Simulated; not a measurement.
## Molecular dynamics of CH7GaO

Input file:

```yaml
crystal:
  periodic: [false, false, false]
  atoms:
    - { symbol: Ga, position_ang: [0.097997, -1.495008, 0.24622] }
    - { symbol: H, position_ang: [1.289692, -1.012913, -1.073589] }
    - { symbol: H, position_ang: [-1.282159, -1.7088, -0.439289] }
    - { symbol: H, position_ang: [0.879596, -2.354984, 1.271773] }
    - { symbol: H, position_ang: [1.122598, -0.198827, -0.564871] }
    - { symbol: O, position_ang: [0.49919, 0.408073, 0.464418] }
    - { symbol: C, position_ang: [-0.453357, 1.382255, 0.096468] }
    - { symbol: H, position_ang: [-1.321865, 1.360318, 0.779574] }
    - { symbol: H, position_ang: [0.001571, 2.385474, 0.153945] }
    - { symbol: H, position_ang: [-0.833262, 1.234311, -0.934652] }
basis:
  gaussian: { orbitals: def2-SVP }
hamiltonian:
  xc: r2scan
  dispersion: d4
md:
  timestep: 0.5
  n_steps: 200
  ensemble: nve
  temperature: 100.0
  initial_velocities: maxwell_boltzmann
  seed: 10119
```

Run as:

```bash
$ dft run input.yaml --threads 2 --pin off --max-ram 3072MiB --backend cpu --events-out ev --progress --plain --runs-dir out
```

It starts at the highest image of a converged band. Of that band: The profile has 2 maxima (images 2, 5) with wells between them (image 3): this band takes more than one step, which may be the mechanism or a detour left from its start path. A vibrational analysis at the climbing image gives one clearly imaginary mode, 1037i cm⁻¹: a first-order saddle point.

Output, in part (step lines, the closing report, with atoms numbered from 0):

```
md step     0: t =     0.00 fs  T =   100.0 K  F+E_penalty+E_count = -55563.50810896 eV  E_kin = 0.103408 eV  conserved = -55563.40470096 eV  (26 SCF iters)
md step     1: t =     0.50 fs  T =    97.1 K  F+E_penalty+E_count = -55563.50511241 eV  E_kin = 0.100443 eV  conserved = -55563.40466924 eV  (29 SCF iters)
md step     2: t =     1.00 fs  T =    89.2 K  F+E_penalty+E_count = -55563.49677431 eV  E_kin = 0.092202 eV  conserved = -55563.40457195 eV  (30 SCF iters)
md step     3: t =     1.50 fs  T =    77.6 K  F+E_penalty+E_count = -55563.48464239 eV  E_kin = 0.080210 eV  conserved = -55563.40443259 eV  (29 SCF iters)
md step     4: t =     2.00 fs  T =    64.4 K  F+E_penalty+E_count = -55563.47092046 eV  E_kin = 0.066635 eV  conserved = -55563.40428596 eV  (30 SCF iters)
md step     5: t =     2.50 fs  T =    52.0 K  F+E_penalty+E_count = -55563.45792558 eV  E_kin = 0.053759 eV  conserved = -55563.40416696 eV  (29 SCF iters)
md step     6: t =     3.00 fs  T =    42.0 K  F+E_penalty+E_count = -55563.44753686 eV  E_kin = 0.043436 eV  conserved = -55563.40410111 eV  (29 SCF iters)
md step     7: t =     3.50 fs  T =    35.5 K  F+E_penalty+E_count = -55563.44080067 eV  E_kin = 0.036705 eV  conserved = -55563.40409588 eV  (29 SCF iters)
[... lines left out ...]
md step   197: t =    98.50 fs  T =   352.5 K  F+E_penalty+E_count = -55563.76913529 eV  E_kin = 0.364523 eV  conserved = -55563.40461237 eV  (29 SCF iters)
md step   198: t =    99.00 fs  T =   351.8 K  F+E_penalty+E_count = -55563.76801562 eV  E_kin = 0.363794 eV  conserved = -55563.40422180 eV  (28 SCF iters)
md step   199: t =    99.50 fs  T =   356.3 K  F+E_penalty+E_count = -55563.77244913 eV  E_kin = 0.368440 eV  conserved = -55563.40400871 eV  (29 SCF iters)
md step   200: t =   100.00 fs  T =   368.8 K  F+E_penalty+E_count = -55563.78555475 eV  E_kin = 0.381416 eV  conserved = -55563.40413879 eV  (26 SCF iters)
Total energy: -55563.78556686 eV, -2041.9314570954 hartree
Atom 0 at     0.096992    -1.686550     0.220886 Å, force    -1.109335     1.243142     1.073805 eV/Å
Atom 1 at     1.301370    -1.773595    -0.688361 Å, force     0.377020    -0.433363    -0.454982 eV/Å
Atom 2 at    -1.500284    -1.755172     0.035519 Å, force     0.591249    -0.144667    -0.480200 eV/Å
Atom 3 at     0.214914    -1.332734     1.783883 Å, force     0.398122    -0.299802    -0.132789 eV/Å
Atom 4 at     0.814008     0.629450     1.164291 Å, force     0.134960    -0.171519     1.619212 eV/Å
Atom 5 at     0.637518     0.896145     0.280861 Å, force    -0.063021    -1.146563    -2.067863 eV/Å
Atom 6 at    -0.511065     1.685011     0.186067 Å, force     0.231810     1.575912     0.843618 eV/Å
Atom 7 at    -1.292957     1.431098     0.917740 Å, force    -0.116895    -0.218763    -0.010074 eV/Å
Atom 8 at    -0.185352     2.733760     0.399673 Å, force    -0.526984    -0.147287    -0.170268 eV/Å
Atom 9 at    -0.933949     1.666408    -0.821756 Å, force     0.083074    -0.257089    -0.220460 eV/Å
Dipole moment:    -0.083385     0.268000     0.095014 e Å
```

The steps, from the saved trajectory:

```tsv
time (fs)	T (K)	potential energy less start (eV)	conserved less start (meV/atom)
0.0	100	0.000	0.00
3.0	42	0.061	0.06
6.0	40	0.063	0.04
9.0	60	0.042	0.03
12.0	57	0.045	0.04
15.0	58	0.044	0.04
18.0	61	0.040	0.04
21.0	78	0.023	0.05
24.0	166	-0.067	0.06
27.0	336	-0.243	0.01
30.0	562	-0.478	-0.02
33.0	692	-0.612	0.03
36.0	806	-0.730	-0.05
39.0	829	-0.754	-0.02
42.0	810	-0.734	0.03
45.0	778	-0.702	-0.04
48.0	631	-0.549	-0.04
51.0	458	-0.370	0.09
54.0	500	-0.414	0.00
57.0	540	-0.456	-0.05
60.0	481	-0.394	0.05
63.0	492	-0.405	0.02
66.0	527	-0.442	-0.05
69.0	501	-0.415	0.02
72.0	492	-0.405	0.04
75.0	481	-0.395	-0.03
78.0	483	-0.396	0.04
81.0	540	-0.455	0.02
84.0	518	-0.432	-0.04
87.0	419	-0.330	0.04
90.0	352	-0.261	0.03
93.0	310	-0.217	-0.01
96.0	309	-0.216	0.03
99.0	352	-0.260	0.05
```

The run went to its last step. The conserved energy stayed within 0.094 meV per atom of its start (net change 0.056 meV per atom), so the integration is sound. The system heated up, since it started high on the potential surface and ran downhill. A run of 0.1 ps of so small a system gives no equilibrium averages. The orbitals stay closed-shell, which can raise the energy where a bond breaks towards radicals; this wasn't checked here.

The step under study would form Ga1–O6, H2–H5 and break Ga1–H2, H5–O6. These pairs go: Ga1–O6 1.96 → 2.64 Å, H2–H5 0.97 → 3.07 Å, Ga1–H2 1.84 → 1.51 Å, H5–O6 1.35 → 0.94 Å. In the last frame they stand as before the step (other bonds may differ from the relaxed reactants and products). Also parted: Ga1–H5 1.84 → 2.60 Å. It ends as CH4O + GaH3. Pairs count as bonded within 1.25 times the sum of covalent radii (0.12 Å more for H–H).

Last frame:

```xyz
10
Properties=species:S:1:pos:R:3
Ga 0.097 -1.687 0.221
H 1.301 -1.774 -0.688
H -1.500 -1.755 0.035
H 0.215 -1.333 1.784
H 0.814 0.629 1.164
O 0.637 0.896 0.281
C -0.511 1.685 0.186
H -1.293 1.431 0.918
H -0.185 2.734 0.400
H -0.934 1.666 -0.822
```

Time of the run: 7.8 min on 2 threads of Arm Neoverse V2 (shared host), peak memory 0.15 GiB.
